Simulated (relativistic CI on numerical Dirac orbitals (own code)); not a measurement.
## Radial parameters of Es LXXIV

Computed by Dirac-Coulomb-Breit CI, separate exchange-only KLI orbitals for each configuration, model QED (radiative potential, 1s self-energy scaled to tabulated hydrogen-like ionisation energies), unscaled Slater integrals (own radial code, finite nucleus).

Slater integrals F^k, G^k are unscaled and averaged over j, outside the closed core [Ne]; ζ comes from projecting the Hamiltonian with its Breit term on Σ l·s of the shell.

- 3s²3p⁶3d⁸: F^2(3d,3d) = 845800, F^4(3d,3d) = 545930, ζ(3d) = 874020 cm⁻¹; <r>(3d) = 0.1205, <r^2>(3d) = 0.01683 (bohr units).
- 3s²3p⁵3d⁹: ζ(3p) = 7.4499e+06, F^2(3p,3d) = 740210, G^1(3p,3d) = 792880, G^3(3p,3d) = 525840, ζ(3d) = 869590 cm⁻¹; <r>(3p) = 0.1314, <r^2>(3p) = 0.02019, <r>(3d) = 0.1206, <r^2>(3d) = 0.01686 (bohr units).
- 3s²3p⁴3d¹⁰: F^2(3p,3p) = 727000, ζ(3p) = 7.4493e+06 cm⁻¹; <r>(3p) = 0.1314, <r^2>(3p) = 0.0202 (bohr units).

**Question.** Give the Racah parameters of the d shell in 3s²3p⁶3d⁸.

**Answer.** B = F²/49 − 5F⁴/441 = 11072 cm⁻¹ and C = 35F⁴/441 = 43327 cm⁻¹.

Averages of the first 10 configurations, taken without configuration mixing, which lowers the lowest level and can move excited configurations by several eV; other configurations of the list can lie among them:

| Configuration | Parity | States | Average energy above the lowest level (eV) |
| --- | --- | --- | --- |
| 3s²3p⁶3d⁸ | even | 45 | 226.4 |
| 3s²3p⁵3d⁹ | odd | 60 | 1402.7 |
| 3s²3p⁴3d¹⁰ | even | 15 | 2591.0 |
| 3s3p⁶3d⁹ | even | 20 | 2714.2 |
| 3p⁶3d¹⁰ | even | 1 | 5218.2 |
| 3s3p⁵3d¹⁰ | odd | 12 | 3887.9 |
| 3s²3p⁶3d⁷4s | even | 240 | 3632.4 |
| 3s²3p⁶3d⁷4p | odd | 720 | 4131.8 |
| 3s²3p⁴3d⁹4s | even | 300 | 5971.7 |
| 3s²3p⁶3d⁷4d | even | 1200 | 4582.7 |

Run time: the calculation behind this took 1.6 s on one thread (processor not recorded).
